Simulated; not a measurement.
Results of a calculation; reference values are marked as such.
Species: Si V. Configuration: [Ne].

Level of theory: Dirac Kohn-Sham, PBEsol, spin-unpolarised, spherical densities, finite nucleus; Fermi nuclear charge, rms radius 3.1224 fm (a radial shooting solver on a logarithmic mesh with Libxc functionals).

Energy parts (hartree):
| part | energy |
|---|---|
| total | -285.53650 |
| kinetic | 286.38689 |
| electron-nucleus | -662.42793 |
| Hartree | 109.44906 |
| exchange-correlation | -18.94452 |

Orbitals (lengths in bohr, moments of r in powers of bohr):
orbital,occ.,eigenvalue (hartree),<1/r>,<r^2>
1s1/2,2,-67.51622,13.62,0.01671
2s1/2,2,-7.05350,2.594,0.3805
2p1/2,2,-5.46731,2.489,0.3526
2p3/2,4,-5.44314,2.476,0.3553
3s1/2,0,-1.83373,0.8030,3.427

The highest occupied level is 2p3/2 at -148.12 eV. The electron density at the nucleus is 1894 e/bohr^3. Summed over all electrons, <r^2> = 2.921 bohr^2, which gives a Langevin (diamagnetic) susceptibility term of -2.31 x 10^-6 cm^3/mol. The density falls to 0.001 e/bohr^3 at r = 1.79 bohr. For comparison, the ionisation energy in NIST's Atomic Spectra Database is 166.77 eV (measured). In exact Kohn-Sham theory the highest level is minus the ionisation energy, but local and semilocal functionals leave it too shallow, through self-interaction and a potential that decays too fast; potentials with the right tail come closer.

The run behind this took 0.06 s (wall time) on one thread (processor not recorded).
